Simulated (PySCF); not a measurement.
Sb(SiH3)3.
Cartesian coordinates in Å at the PBE0-D3(BJ)/def2-SVP level; atoms count from 1:
```
atom  x, y, z in Å
Sb1    0.0502   -0.0032    1.5609
Si2    2.1146   -0.0137    0.0166
H3     1.7269   -0.0108   -1.4279
H4     2.9339   -1.2320    0.2986
H5     2.9409    1.1993    0.3013
Si6   -1.0327    1.8284    0.1051
H7    -0.9489    1.5015   -1.3523
H8    -0.3314    3.1252    0.3529
H9    -2.4702    1.9746    0.4885
Si10  -1.0675   -1.8287    0.1234
H11   -0.8497   -1.5937   -1.3378
H12   -2.5365   -1.8379    0.4009
H13   -0.4990   -3.1610    0.4919
```

The closed-shell ground state was solved at several levels (PySCF, density fitting, gas phase). Atoms past krypton carry effective core potentials; spin–orbit coupling is left out.

```csv
level,basis functions,total energy (Eh),HOMO (eV),LUMO (eV),gap (eV),dipole (D)
PBE0/pcSseg-1 (def2-TZVP on Sb),167,-1113.7538,-7.17,-0.63,6.54,0.16
PBE0/def2-SVPD,176,-1113.5097,-7.10,-0.63,6.47,0.07
```

Q: What might B3LYP/pcSseg-1 (def2-TZVP on Sb) (167 basis functions) give for the same quantities?

A: Total energy -1114.2769 Eh, HOMO -6.97 eV, LUMO -0.82 eV, gap 6.15 eV, dipole 0.24 D.

Q: Over all these levels, which gives the widest orbital gap and which the narrowest?

A: PBE0/pcSseg-1 (def2-TZVP on Sb) (global hybrid, 25 % exact exchange) has the widest, 6.54 eV, and B3LYP/pcSseg-1 (def2-TZVP on Sb) (global hybrid, 20 % exact exchange) the narrowest, 6.15 eV. The two share the basis. From the narrowest to the widest the HOMO moves by -0.20 eV and the LUMO by +0.19 eV.

Q: How far do the dipole and the HOMO energy spread over the levels?

A: The dipole runs from 0.07 to 0.24 D (mean 0.16 D) and the HOMO from -7.17 to -6.97 eV.

Wall-clock times with 13 atoms in the input: B3LYP/pcSseg-1 Sb:def2-TZVP NMR shielding, 19 s; PBE0/pcSseg-1 Sb:def2-TZVP NMR shielding, 29 s; TDDFT PBE0/def2-SVPD, 2 min. They ran on one thread of Arm Neoverse V1. The times give a sense of scale, and aren't a controlled comparison. The hosts were shared with other jobs, which can slow a run.
